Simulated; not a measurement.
A set of 12 reactions (redistribution), with CCSD(T)/CBS values in kJ/mol:

| reaction | ΔE |
| --- | --- |
| `[CH3][AlH][C]1(O)BC1` + `F[SiH2]O[SiH3]` → `[CH3][AlH][O][SiH3]` + `OC1([SiH2]F)BC1` | -31.5 |
| `C[SiH](F)N[SiH2]F` + `[SiH3][SiH2]S` → `F[SiH2][SiH2]S` + `C[SiH](F)N[SiH3]` | 36.6 |
| `C[SiH2][SiH2]C=N` + `FC1(F)C[SiH2]1` → `C[SiH2][SiH2]F` + `N=CC1(F)C[SiH2]1` | -196.1 |
| `C[SiH](F)N[SiH2]F` + `N#C[SiH3]` → `C[SiH](F)C#N` + `F[SiH2]N[SiH3]` | 21.8 |
| `C[SiH2][SiH2]C=N` + `B[Si](F)(F)F` → `B[SiH2]C=N` + `C[SiH2][Si](F)(F)F` | 8.6 |
| `[SiH3]CC[AsH2]` + `B[SiH]1CO1` → `[AsH2][SiH]1CO1` + `BCC[SiH3]` | -77.7 |
| `[CH3][AlH][SiH2]CF` + `CBNC` → `C[SiH2]CF` + `CB[NH][AlH][CH3]` | -130.9 |
| `C[N](C)[Al]([OH])[OH]` + `C[CH](C)[In]([OH])[SH]` → `C[CH](C)[Al]([OH])[N](C)C` + `[OH][In]([OH])[SH]` | 110.3 |
| `[OH][Ga]([OH])[O][SiH3]` + `C[CH2][Al]([CH3])[F]` → `[CH3][Al]([F])[CH2][SiH3]` + `C[O][Ga]([OH])[OH]` | 133.4 |
| `[SiH3]OB(S)Cl` + `CC1BO1` → `CB(Cl)O[SiH3]` + `SC1BO1` | 56.3 |
| `[SiH3]/C=C/Cl` + `O[SiH]1CS[SiH2]1` → `O[SiH2]/C=C/Cl` + `C1[SiH2][SiH2]S1` | -2.0 |
| `O[SiH](O)[NH][GeH3]` + `C[O][Al]([CH3])[F]` → `[CH3][Al]([F])[O][GeH3]` + `CN[SiH](O)O` | -45.4 |

Gas-phase electronic energies from the program, PBE0-D4/def2-TZVP geometries. CCSD(T)/CBS adds triple-zeta CCSD(T) − MP2 to the extrapolated MP2 energy (def2 sets, frozen cores). This one scheme is used for every species. Double bonds are as drawn, so ΔE can hold a change between cis and trans. Functionals use def2-TZVPP. B3LYP here is the variant with VWN-RPA as its local correlation; programs differ in this. Elements past krypton have def2 core potentials. For As, Ga, Ge, In outer-core shells are correlated without core-valence functions, which leaves a few kJ/mol of doubt a bond. Scalar relativity is left out up to krypton. Each species was taken in one conformer, which may not be the lowest. Close contacts that the SMILES don't draw, and that count in the energies: F···Al 2.06 Å in `[CH3][AlH][SiH2]CF`.

Problem. Give the mean, mean absolute and largest difference (level minus CCSD(T)/CBS, kJ/mol) for: PBE-D4, r2SCAN-D4, PBE0-D4, B3LYP-D4, ωB97M-V, B2PLYP, PBE, PBE0, HF/def2-TZVPP, MP2/def2-TZVPP, SCS-MP2/def2-TZVPP, CCSD/def2-TZVPP, HF/def2-QZVPP, MP2/CBS(def2). (Best estimate.)

Solution. The calculation gave: 
```csv
level,mean,mean absolute,largest
PBE-D4,0.8,8.1,20.2
r2SCAN-D4,-0.5,2.6,-7.4
PBE0-D4,0.5,4.2,12.1
B3LYP-D4,-0.7,2.9,-6.9
ωB97M-V,-0.7,2.5,9.4
B2PLYP,-1.2,1.5,-5.8
PBE,0.4,7.6,19.8
PBE0,0.2,3.9,11.8
HF/def2-TZVPP,-2.4,6.7,-22.3
MP2/def2-TZVPP,-0.9,3.8,-10.8
SCS-MP2/def2-TZVPP,-0.9,3.5,-8.8
CCSD/def2-TZVPP,0.4,2.2,-6.6
HF/def2-QZVPP,-2.7,6.9,-21.0
MP2/CBS(def2),-1.9,4.4,-13.4
```

The largest T1 diagnostic in the set is 0.018, for `B[SiH]1CO1` (customary mark 0.02).

CCSD(T)/CBS is a level of theory with its own doubt, and the functionals carry their triple-zeta basis error, so these figures describe this set and don't rank the functionals.

Wall-clock times of runs on species here (6 to 22 atoms): PBE-D4/def2-TZVPP single point (46 runs), 0.7 to 12 s each on 2 to 4 threads, plus one NVIDIA H100 GPU for 4 of the runs; B3LYP-D4/def2-TZVPP single point (46 runs), 0.95 to 14 s each on 2 to 4 threads, plus one NVIDIA H100 GPU for 4 of the runs; B97M-V/def2-TZVPP single point (29 runs), 2.1 to 14 s each on 2 to 4 threads, plus one NVIDIA H100 GPU for 2 of the runs; MP2/def2-QZVPP single point (44 runs), 4.6 to 53 s each on 2 to 4 threads, plus one NVIDIA H100 GPU for 6 of the runs; CCSD(T)/def2-QZVPP single point (2 runs), 13 to 58 s each on 2 to 4 threads, plus one NVIDIA H100 GPU for one of the runs; PBE0-D4/def2-TZVP vibrational analysis (28 runs), 17 s to 4.8 min each on 2 to 4 threads, plus one NVIDIA H100 GPU for 2 of the runs. They ran on various AMD EPYC, Arm Neoverse and Intel Xeon processors (where recorded). Some hosts and some GPUs were shared with other jobs. The program was a development build.
